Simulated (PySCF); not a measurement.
Co(Cp)(CO)2 (C₇H₅CoO₂), SMILES [O+]#[C-]->[Co+]<-[C-]#[O+].c1cc[cH-]c1 (of its parts, which are bonded in the computed structure), neutral, multiplicity 1.

Geometry optimised at r2SCAN-D4/def2-SVP. The spin state was assumed, not searched. The isomer is the one that the SMILES or the coordinates give; other isomers of the formula were not compared.

These are PySCF 2.14.0 with TDA-PBE/def2-SVPD values and carry that method's errors.

Vertical excitations. Gas-phase values at a fixed geometry.

Computed lowest excited states:
```csv
state,energy (eV),λ (nm),f,main pairs
S1,2.83,439,0.000,HOMO→LUMO 98 %
S2,3.23,384,0.005,HOMO−1→LUMO 96 %
S3,3.66,339,0.001,"HOMO→LUMO+2 79 %, HOMO−2→LUMO 18 %"
S4,3.72,333,0.003,"HOMO−1→LUMO+1 75 %, HOMO−2→LUMO 15 %"
S5,3.94,315,0.006,HOMO−1→LUMO+2 89 %
S6,4.03,308,0.001,"HOMO−2→LUMO 62 %, HOMO−1→LUMO+1 20 %"
T1,2.33,532,0,"HOMO−1→LUMO 82 %, HOMO→LUMO 17 %"
T2,2.36,526,0,"HOMO→LUMO 82 %, HOMO−1→LUMO 17 %"
```
Triplets are in the Tamm–Dancoff approximation.
